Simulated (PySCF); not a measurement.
Someone meant to run CCSD/STO-3G in PySCF on F₃Si (SMILES F[Si](F)F), doublet, at a GFN2-xTB geometry.

Input for PySCF:
```python
from pyscf import gto, scf, cc

mol = gto.M(
    atom='''
F 
Si 1 1.590621
F  2 1.590621 1 104.432767
F  2 1.590621 3 104.432767 1 -109.389622
''',
    basis='sto-3g',
    spin=2,
    verbose=4,
)

mf = scf.UHF(mol)
mf.kernel()

mycc = cc.CCSD(mf)
mycc.kernel()
print('E(CCSD) = %.10f' % mycc.e_tot)
mf.analyze()
```

The log (banner, timings and long lists left out):

```
Traceback (most recent call last):
  File "input.py", line 3, in <module>
  File "site-packages/pyscf/gto/mole.py", line 119, in M
  File "site-packages/pyscf/gto/mole.py", line 2604, in build
  File "site-packages/pyscf/gto/mole.py", line 2392, in nelec
RuntimeError: Electron number 41 and spin 2 are not consistent
Note mol.spin = 2S = Nalpha - Nbeta, not 2S+1
```

Task: Diagnose this run.

Result: spin was given the multiplicity 2S+1, but PySCF reads 2S. The program stops before any SCF cycle: `RuntimeError: Electron number 41 and spin 2 are not consistent`. Mend: spin=1.
```diff
     basis='sto-3g',
-    spin=2,
+    spin=1,
 )
```
The mended run converges to -579.81745 Eh.
